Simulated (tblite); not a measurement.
Record of a relaxation.

Compound: C4H8BClO.
Bonds: Cl1–B2, B2–O3, O3–C4, C4–C5 (double), C5–C6, C6–C7, O3–C7. Hydrogens: H8, H9 on B2; H10 on C4; H11 on C5; H12, H13 on C6; H14, H15 on C7.
Bond orders are those of one Lewis drawing.

Computed with GFN2-xTB (tblite), gas phase: L-BFGS steps from a force-field or distance-geometry start until the largest atomic force falls under 0.01 eV/Å. 8 of its 103 geometries are shown.

Step 0: E = -611.7333 eV, largest atomic force 1.772 eV/Å
```
atom  x, y, z in Å  |  force x, y, z in eV/Å
Cl1    -2.335   -0.521   -1.958    0.459   0.028  -0.045
B2     -1.950   -0.423   -0.149   -1.756  -0.163   0.170
O3     -0.485   -0.336    0.114   -0.599  -0.621   1.094
C4      0.534   -1.147   -0.355    0.558  -0.012  -0.202
C5      1.620   -0.394   -0.428    1.277  -0.794  -0.862
C6      1.294    1.008   -0.019    0.184   0.265   0.739
C7      0.122    0.689    0.911    0.780   0.536  -0.790
H8     -2.417   -1.395    0.362    0.199  -0.153   0.007
H9     -2.470    0.569    0.267    0.239   0.008   0.008
H10     0.431   -2.218   -0.574   -0.429   0.906   0.154
H11     2.605   -0.730   -0.767   -0.580   0.290   0.184
H12     2.113    1.482    0.524   -0.077   0.236  -0.383
H13     0.888    1.590   -0.847    0.545   0.143  -0.179
H14     0.590    0.283    1.828   -0.843  -0.048   0.005
H15    -0.543    1.550    1.068    0.043  -0.623   0.101
```

Step 15: E = -612.3798 eV, largest atomic force 0.299 eV/Å
```
atom  x, y, z in Å  |  force x, y, z in eV/Å
Cl1    -1.958   -0.508   -1.900    0.080   0.033  -0.033
B2     -2.055   -0.503   -0.099   -0.135   0.024   0.137
O3     -0.462   -0.505    0.445   -0.031  -0.013  -0.085
C4      0.508   -1.131   -0.327    0.237  -0.009  -0.098
C5      1.597   -0.403   -0.513   -0.055   0.024  -0.115
C6      1.359    0.983    0.009   -0.140   0.093   0.081
C7      0.138    0.725    0.894    0.030   0.146   0.118
H8     -2.556   -1.490    0.330    0.292  -0.008  -0.064
H9     -2.529    0.502    0.323    0.148  -0.039  -0.052
H10     0.282   -2.107   -0.704   -0.128  -0.150   0.137
H11     2.498   -0.673   -1.028   -0.138  -0.105  -0.053
H12     2.183    1.429    0.570   -0.074  -0.158  -0.076
H13     1.127    1.627   -0.842    0.021   0.126   0.008
H14     0.482    0.562    1.918   -0.083  -0.124   0.234
H15    -0.620    1.500    0.903   -0.026   0.158  -0.139
```

Step 29: E = -612.4734 eV, largest atomic force 0.095 eV/Å
```
atom  x, y, z in Å  |  force x, y, z in eV/Å
Cl1    -1.778   -0.431   -1.897   -0.040   0.041   0.076
B2     -1.979   -0.533   -0.080    0.025   0.004  -0.061
O3     -0.457   -0.504    0.531   -0.029   0.036  -0.005
C4      0.467   -1.143   -0.293   -0.061   0.028   0.049
C5      1.506   -0.390   -0.593    0.002  -0.039  -0.040
C6      1.357    0.970    0.025   -0.002  -0.023  -0.067
C7      0.115    0.773    0.901   -0.012  -0.060   0.025
H8     -2.406   -1.576    0.266   -0.004  -0.077  -0.050
H9     -2.513    0.428    0.347   -0.056   0.014   0.047
H10     0.194   -2.139   -0.589    0.070   0.044   0.019
H11     2.328   -0.665   -1.221    0.062  -0.018   0.008
H12     2.238    1.262    0.597   -0.055  -0.014   0.044
H13     1.192    1.720   -0.750    0.024   0.027  -0.053
H14     0.375    0.691    1.962   -0.004   0.047   0.010
H15    -0.643    1.545    0.770    0.080  -0.009  -0.003
```

Step 44: E = -612.5160 eV, largest atomic force 0.184 eV/Å
```
atom  x, y, z in Å  |  force x, y, z in eV/Å
Cl1    -1.837   -0.081   -1.812   -0.087   0.045   0.022
B2     -2.006   -0.570   -0.062    0.060   0.024   0.037
O3     -0.480   -0.468    0.520    0.147  -0.051   0.098
C4      0.459   -1.147   -0.246    0.018   0.010  -0.060
C5      1.515   -0.427   -0.570   -0.012   0.042  -0.023
C6      1.384    0.960   -0.005   -0.019  -0.023  -0.008
C7      0.103    0.822    0.836    0.010  -0.007   0.018
H8     -2.301   -1.713    0.060    0.077   0.093  -0.048
H9     -2.638    0.204    0.572    0.052  -0.004  -0.047
H10     0.215   -2.162   -0.499   -0.076   0.004   0.013
H11     2.341   -0.765   -1.164    0.015   0.075   0.055
H12     2.253    1.239    0.595   -0.086  -0.058   0.049
H13     1.280    1.714   -0.789   -0.024  -0.137  -0.062
H14     0.327    0.792    1.909   -0.035   0.066  -0.025
H15    -0.620    1.610    0.633   -0.041  -0.078  -0.019
```

Step 58: E = -612.5625 eV, largest atomic force 0.168 eV/Å
```
atom  x, y, z in Å  |  force x, y, z in eV/Å
Cl1    -1.962    0.358   -1.598    0.010  -0.045   0.060
B2     -1.977   -0.582   -0.018    0.037   0.129  -0.101
O3     -0.463   -0.482    0.537   -0.006   0.017  -0.013
C4      0.474   -1.184   -0.209    0.021  -0.007   0.016
C5      1.543   -0.480   -0.520   -0.018   0.020  -0.066
C6      1.392    0.927   -0.026   -0.006   0.011   0.036
C7      0.072    0.847    0.755    0.003   0.012  -0.015
H8     -2.162   -1.732   -0.202   -0.073  -0.036   0.011
H9     -2.642   -0.037    0.790   -0.016  -0.019   0.050
H10     0.207   -2.198   -0.442    0.022  -0.011   0.035
H11     2.392   -0.820   -1.074    0.051  -0.023  -0.028
H12     2.221    1.230    0.611    0.045   0.015   0.010
H13     1.333    1.621   -0.868   -0.004  -0.012   0.020
H14     0.222    0.959    1.832   -0.018  -0.035   0.022
H15    -0.656    1.580    0.410   -0.047  -0.016  -0.038
```

Step 73: E = -612.5670 eV, largest atomic force 0.012 eV/Å
```
atom  x, y, z in Å  |  force x, y, z in eV/Å
Cl1    -1.964    0.369   -1.586   -0.006  -0.001  -0.006
B2     -1.981   -0.572   -0.019    0.001  -0.004   0.003
O3     -0.458   -0.491    0.530    0.001   0.004   0.002
C4      0.486   -1.190   -0.210   -0.004   0.002  -0.005
C5      1.547   -0.476   -0.530    0.003  -0.006  -0.001
C6      1.392    0.927   -0.024    0.000   0.000   0.004
C7      0.067    0.842    0.747   -0.002   0.001   0.001
H8     -2.196   -1.720   -0.201    0.004   0.004   0.005
H9     -2.628   -0.029    0.808    0.000   0.000   0.003
H10     0.233   -2.210   -0.425    0.003   0.000  -0.003
H11     2.403   -0.812   -1.080    0.004  -0.008  -0.008
H12     2.224    1.223    0.616   -0.003   0.002   0.008
H13     1.335    1.629   -0.858    0.007   0.003   0.001
H14     0.201    0.956    1.826   -0.005   0.002  -0.005
H15    -0.665    1.563    0.385   -0.003  -0.001   0.001
```

Step 87: E = -612.5689 eV, largest atomic force 0.100 eV/Å
```
atom  x, y, z in Å  |  force x, y, z in eV/Å
Cl1    -2.029    0.314   -1.568   -0.031   0.011   0.010
B2     -1.991   -0.588    0.025    0.023   0.020  -0.007
O3     -0.448   -0.486    0.511   -0.039  -0.019   0.018
C4      0.481   -1.176   -0.252    0.000   0.042  -0.020
C5      1.554   -0.468   -0.546    0.013   0.015  -0.010
C6      1.429    0.921    0.010   -0.030  -0.026   0.021
C7      0.060    0.856    0.706   -0.021   0.028   0.000
H8     -2.201   -1.740   -0.131   -0.013  -0.012   0.031
H9     -2.611   -0.029    0.864    0.029  -0.031  -0.048
H10     0.209   -2.185   -0.501    0.033   0.033   0.006
H11     2.401   -0.799   -1.112    0.038  -0.019   0.004
H12     2.231    1.156    0.715   -0.024  -0.036  -0.090
H13     1.445    1.663   -0.794    0.014  -0.050   0.084
H14     0.117    1.015    1.785    0.021   0.023   0.000
H15    -0.651    1.555    0.264   -0.014   0.021   0.000
```

Step 102: E = -612.5766 eV, largest atomic force 0.009 eV/Å
```
atom  x, y, z in Å  |  force x, y, z in eV/Å
Cl1    -2.216    0.245   -1.499    0.000   0.001  -0.002
B2     -2.003   -0.620    0.101    0.000  -0.002  -0.003
O3     -0.440   -0.463    0.456    0.001   0.002   0.001
C4      0.474   -1.139   -0.337   -0.002   0.001   0.000
C5      1.574   -0.451   -0.572    0.001   0.005  -0.001
C6      1.483    0.899    0.078   -0.002  -0.002   0.000
C7      0.043    0.892    0.610   -0.003  -0.002   0.001
H8     -2.192   -1.781   -0.004   -0.001  -0.003   0.001
H9     -2.570   -0.059    0.974   -0.001   0.001   0.003
H10     0.183   -2.127   -0.639   -0.001   0.000   0.002
H11     2.431   -0.783   -1.123    0.003  -0.001  -0.004
H12     2.221    0.995    0.878   -0.003   0.003  -0.003
H13     1.650    1.705   -0.637    0.002  -0.005   0.007
H14    -0.037    1.145    1.669    0.003   0.001   0.001
H15    -0.606    1.548    0.022    0.003   0.000  -0.002
```

Task: Summarise the path.

Result: The energy falls by 81.37 kJ/mol from step 0 to step 102; nine tenths of that is first reached at step 40. It rises by more than 0.2 meV at steps 49 and 91. The largest force goes from 1.772 to 0.009 eV/Å. Among the bonds B2–O3 changes most, from 1.490 to 1.610 Å; the atoms move by 0.632 Å rms after alignment.

Task: Follow the three bonds and two angles with the largest change from start to end.

Result: 
```csv
step,E above end (kJ/mol),largest force (eV/Å),B2–O3 (Å),C4–H10 (Å),C5–H11 (Å),B2–O3–C4 (°),O3–C4–H10 (°)
0,81.37,1.772,1.490,1.098,1.094,129.0,124.7
4,41.55,0.595,1.654,1.072,1.069,128.8,116.1
9,30.64,0.461,1.673,1.077,1.075,125.7,114.2
13,21.99,0.320,1.677,1.074,1.069,120.9,116.8
18,15.47,0.248,1.688,1.074,1.073,117.9,116.2
22,11.56,0.236,1.647,1.073,1.071,113.9,116.5
27,10.37,0.136,1.630,1.074,1.071,113.8,115.0
31,9.62,0.115,1.650,1.073,1.070,112.2,115.1
35,8.89,0.112,1.649,1.072,1.072,112.7,114.9
40,7.85,0.238,1.660,1.074,1.070,111.5,115.8
44,5.85,0.184,1.637,1.073,1.073,113.7,116.0
49,4.15,0.415,1.615,1.070,1.069,112.5,114.0
53,2.09,0.148,1.621,1.073,1.073,113.3,114.8
58,1.36,0.168,1.616,1.073,1.070,114.6,115.3
62,1.03,0.053,1.622,1.073,1.071,115.1,115.3
67,0.95,0.030,1.622,1.073,1.072,115.5,115.1
71,0.93,0.024,1.622,1.074,1.072,115.6,115.1
75,0.93,0.012,1.622,1.073,1.071,115.6,115.2
80,0.91,0.014,1.620,1.073,1.072,115.6,115.3
84,0.88,0.044,1.620,1.073,1.070,116.0,115.2
89,0.48,0.097,1.618,1.075,1.073,116.4,115.4
93,0.12,0.044,1.611,1.073,1.072,117.6,115.5
98,0.02,0.023,1.610,1.073,1.071,117.7,115.6
102,0.00,0.009,1.610,1.073,1.071,117.8,115.6
```

The cost below is that of the whole relaxation. Time: 1.1 s of wall time. Hardware: an Arm Neoverse N1 with one thread (shared host).
